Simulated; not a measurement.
**ClH4InSi: structure from calculated spectroscopic constants**

These gas-phase data were calculated for one isomer of ClH4InSi at PBE-D3(BJ)/def2-SVP (harmonic, unscaled wavenumbers; equilibrium rotational constants with average atomic masses):

* rotational constants: 7.694, 1.257, 1.117 GHz
* all wavenumbers above 1500 cm⁻¹: 2157, 2141, 1723, 1708
* dipole moment: 1.90 D (PBE0/def2-TZVPD)

Candidates:

(1) `Cl[SiH2][InH2]`, a singlet
(2) `[SiH3][InH][Cl]`, a singlet

Problem. Which candidate do the data belong to?

Solution. Candidate (1). 2 modes lie between 2000 and 2380 cm⁻¹, one for each Si–H bond, while (2) has 3.

The same quantities for all candidates:

|  | rotational constants (GHz) | wavenumbers above 1500 cm⁻¹ | dipole (D) | E above the lowest, PBE-D3(BJ)/def2-SVP (kcal/mol) |
| --- | --- | --- | --- | --- |
| (1) | 7.694, 1.257, 1.117 | 2157, 2141, 1723, 1708 | 1.90 | 13.7 |
| (2) | 5.347, 1.738, 1.332 | 2173, 2172, 2151, 1728 | 3.31 | 0.0 |

Each candidate is one conformer. Atoms past krypton carry core potentials. Programs: an electronic-structure code.

Cost: 8 timed runs behind this (inputs of 7 atoms) took 15 s to 1.8 min of wall time each (median 23 s), on one thread of Intel Xeon at 2.5 GHz (Skylake/Cascade Lake). The hosts were shared, so the times are rough. The program was a development build.
